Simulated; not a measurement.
Results of a calculation; reference values are marked as such.
Q: The curium ion Cm28+, [Xe] 4f14. Level of theory: non-relativistic Kohn-Sham, LDA (Slater exchange, Perdew-Wang correlation), spin-polarised, spherical densities, point nucleus (a radial shooting solver on a logarithmic mesh with Libxc functionals). Every spin shell is full or empty, so the densities are truly spherical. Functionals are evaluated on that one density, not self-consistently. Rank these orbital-free kinetic functionals by their error against the exact value of the orbitals, and give that value: Thomas-Fermi, TF + vW, TF + vW/9, TF + vW/5, LC94, APBEK, Perdew 92, Pearson, LKT, PG1, Ernzerhof.

A: Exact: 28062.6 hartree. From best to worst, with 100 (|E| - |E exact|)/|E exact| (equal figures are ties): LC94 +0.04, APBEK +0.06, Ernzerhof -0.44, Perdew 92 -0.63, TF + vW/9 -0.64, Pearson -0.78, TF + vW/5 +2.36, Thomas-Fermi -4.39, PG1 +11.78, LKT +15.12, TF + vW +29.36.

The run behind this took 0.35 s (wall time) on one thread (processor not recorded).
